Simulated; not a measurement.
Total energies of Au(CO)(vinyl) (C₃H₃AuO) from the program at r2SCAN-D4/def2-TZVP, gas phase (1 Eh = 27.2114 eV = 2625.5 kJ/mol). The reference geometry is relaxed at B3LYP-D4/def2-SVP.

| state | geometry | energy (Eh) |
| --- | --- | --- |
| charge 0 singlet | reference | -327.10776 |
| charge 1 doublet | reference | -326.77087 |
| charge 0 triplet | relaxed at B3LYP-D4/def2-SVP | -327.02820 |
| free Au atom (doublet) | – | -135.75895 |
| free C atom (triplet) | – | -37.83292 |
| free O atom (triplet) | – | -75.05861 |
| free H atom (doublet) | – | -0.49993 |

In the def2 sets Au takes a core potential; there is no spin–orbit coupling.

Work out the vertical ionisation energy to the doublet.

E(charge 1 doublet) − E(charge 0 singlet) = -326.77087 − (-327.10776) = 0.33689 Eh = 9.17 eV. For comparison, −ε of the highest occupied level is 6.39 eV at this level, 2.78 eV less.

Which of the charge 0 states is lowest, and how far above it are the others?

The singlet. triplet: -327.02820 − (-327.10776) = 0.07956 Eh = 208.9 kJ/mol.

What is the binding energy per atom against free atoms?

Atoms: 1 × (-135.75895) + 3 × (-37.83292) + 1 × (-75.05861) + 3 × (-0.49993) = -325.81611 Eh. Binding: -325.81611 − (-327.10776) = 1.29165 Eh = 35.15 eV, or 4.39 eV for each of 8 atoms (no zero-point energy, no counterpoise term).

Timing: 3 timed runs behind this (r2SCAN-D4/def2-TZVP single point; inputs of 8 atoms) took 3.2 to 17 s of wall time each, on 4 threads of Arm Neoverse V1. Launch command: `dft run in.yaml --threads 4 --pin off --events-out ev --progress --plain --max-ram 3916MiB`. The hosts were shared with other jobs. The program was a development build.
